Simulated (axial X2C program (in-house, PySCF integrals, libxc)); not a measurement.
# Which molecule has these constants?

Computed with an in-house all-electron X2C program for linear molecules (integrals from PySCF), spin-free (one-electron X2C) or two-component (2c: spin–orbit coupling with atomic mean-field Coulomb and Gaunt terms, which also bring small scalar terms), in Dyall basis sets with cores contracted in-house; open shells are unrestricted.

A two-component PBE0 calculation in a Dyall 3-zeta basis gave Re = 1.200 Å, ωe = 1932.0 cm⁻¹, De = 8.45 eV, dipole magnitude 2.39 D, Ω = 1/2.

Question: Which molecule is it?
A. NhO
B. AlO
C. BO
D. InO
E. GaO

Answer: C. The others have AlO 1.629 Å and 952.4 cm⁻¹ (Ω = 1/2); NhO 2.242 Å and 405.0 cm⁻¹ (Ω = 3/2); GaO 1.698 Å and 737.5 cm⁻¹ (Ω = 1/2); InO 1.922 Å and 587.2 cm⁻¹ (Ω = 1/2).

Each entry is the lowest single determinant of a limited PBE0 search at one distance. De goes to single-determinant-based atoms at the same level (for ions the charge split of lowest energy) and is withheld (n/a) where an atom does not fit its ground term or J level. Main or longest-lived isotopes. One determinant is a doubtful description, or other states lie close, for NhO, InO; these need not be ground states, and all values refer to the states named. Some light 2c atoms are not at their ground J level, so De misses part of their lowering (0.04 eV or less). The functionals have no current term, which raises determinants with orbital currents.

Run times: 5 timed runs behind this (inputs of 2 atoms) needed 1.8 to 17 s of wall time each (median 6.4 s), on one thread of Intel Xeon at 2.3 GHz. The hosts were shared, so the times are rough.
